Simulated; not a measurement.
A set of 12 reactions (substitution), with CCSD(T)/CBS values in kJ/mol:

| reaction | ΔE |
| --- | --- |
| `NC([SiH3])S` + CH₃SH → `CSC([SiH3])S` + NH₃ | -38.4 |
| `CCCS` + `BN` → `BNCS` + `CC` | 30.3 |
| `Cc1cccc(O)c1C` + `C[NH][InH][OH]` → `C[N](C)[InH][OH]` + `Cc1ccccc1O` | 28.8 |
| `BrC(I)I` + HBr → `BrC(Br)I` + HI | 15.4 |
| `N[SiH](F)CO` + `CC(O)F` → `CC(F)OCO` + `N[SiH2]F` | 26.0 |
| `C[Se]P` + `[NH]=[Ta]([NH2])([NH2])[NH2]` → `C[N]=[Ta]([NH2])([NH2])[NH2]` + `P[SeH]` | 17.9 |
| `C=C(C=O)CC` + `O[SiH3]` → `O=CO[SiH3]` + `C=CCC` | -10.8 |
| `CCOCCF` + `OCF` → `FCCOCF` + `CCO` | 3.5 |
| `[SiH3][SiH2]CS` + HCl → `[SiH3][SiH2]CCl` + H₂S | 17.9 |
| `CCCC(=O)N(C)C` + HI → `CCCI` + `CN(C)C=O` | 7.1 |
| `CNBCl` + `[OH][Y]([OH])[OH]` → `C[O][Y]([OH])[OH]` + `NBCl` | 24.7 |
| `FCB1N[SiH2]1` + `BO` → `BOCF` + `B1N[SiH2]1` | 46.5 |

Program: an electronic-structure code. Geometries: PBE0-D4/def2-TZVP. ΔE: electronic, gas phase. CCSD(T)/CBS is the MP2 limit (def2-TZVPP, def2-QZVPP) plus CCSD(T) − MP2 in def2-TZVPP, frozen cores. This one scheme is used for every species. Functionals use def2-TZVPP. B3LYP here is the variant with VWN-RPA as its local correlation; programs differ in this. def2 core potentials past Kr. For Br, I, In, Se, Ta, Y outer-core shells are correlated without core-valence functions, which leaves a few kJ/mol of doubt a bond. Scalar relativity is left out up to krypton. Each species was taken in one conformer, which may not be the lowest.

(1) Give the mean, mean absolute and largest difference (level minus CCSD(T)/CBS, kJ/mol) for: B3LYP-D4, ωB97M-V, B2PLYP, PBE, PBE0, B3LYP, HF/def2-TZVPP, MP2/def2-TZVPP, SCS-MP2/def2-TZVPP, CCSD(T)/def2-TZVPP, MP2/def2-QZVPP, SCS-MP2/def2-QZVPP, HF/CBS(def2), MP2/CBS(def2). (Best estimate.)

The largest T1 diagnostic in the set is 0.018, for `[NH]=[Ta]([NH2])([NH2])[NH2]` (customary mark 0.02).

CCSD(T)/CBS is a level of theory with its own doubt, and the functionals carry their triple-zeta basis error, so these figures describe this set and don't rank the functionals.

## Answers

(1) Computed: 
```json
{"level": "B3LYP-D4", "mean": "-2.5", "mean absolute": "3.4", "largest": "-6.4"}
{"level": "ωB97M-V", "mean": "-0.3", "mean absolute": "3.3", "largest": "8.8"}
{"level": "B2PLYP", "mean": "-2.8", "mean absolute": "4.2", "largest": "8.6"}
{"level": "PBE", "mean": "-3.1", "mean absolute": "4.9", "largest": "8.8"}
{"level": "PBE0", "mean": "-1.5", "mean absolute": "4.0", "largest": "10.2"}
{"level": "B3LYP", "mean": "-3.8", "mean absolute": "6.4", "largest": "15.5"}
{"level": "HF/def2-TZVPP", "mean": "-4.3", "mean absolute": "9.5", "largest": "24.2"}
{"level": "MP2/def2-TZVPP", "mean": "-0.2", "mean absolute": "1.8", "largest": "-4.0"}
{"level": "SCS-MP2/def2-TZVPP", "mean": "-1.7", "mean absolute": "2.5", "largest": "-5.6"}
{"level": "CCSD(T)/def2-TZVPP", "mean": "-1.0", "mean absolute": "2.9", "largest": "-6.0"}
{"level": "MP2/def2-QZVPP", "mean": "0.4", "mean absolute": "2.6", "largest": "-6.4"}
{"level": "SCS-MP2/def2-QZVPP", "mean": "-1.1", "mean absolute": "1.4", "largest": "-5.1"}
{"level": "HF/CBS(def2)", "mean": "-4.3", "mean absolute": "9.4", "largest": "23.9"}
{"level": "MP2/CBS(def2)", "mean": "0.8", "mean absolute": "3.7", "largest": "-8.6"}
```

Wall times of runs on species here (2 to 21 atoms): PBE0-D4/def2-TZVPP single point (47 runs), 0.2 to 13 s each on 2 to 8 threads, plus one NVIDIA H100 GPU for 7 of the runs; B97M-V/def2-TZVPP single point (35 runs), 0.55 to 19 s each on 2 to 8 threads, plus one NVIDIA H100 GPU for 3 of the runs; wB97M-V/def2-TZVPP single point (47 runs), 0.7 to 25 s each on 2 to 8 threads, plus one NVIDIA H100 GPU for 7 of the runs; MP2/def2-QZVPP single point (38 runs), 3.2 to 53 s each on 2 to 8 threads, plus one NVIDIA H100 GPU for 7 of the runs; PBE0-D4/def2-TZVP relaxation (47 runs), 0.6 to 88 s each on 2 to 8 threads, plus one NVIDIA H100 GPU for 7 of the runs; PBE0-D4/def2-TZVP vibrational analysis (35 runs), 1.5 s to 3.9 min each on 2 to 8 threads, plus one NVIDIA H100 GPU for 3 of the runs. They ran on various AMD EPYC, Arm Neoverse and Intel Xeon processors (where recorded). Some hosts and some GPUs were shared with other jobs. The program was a development build.
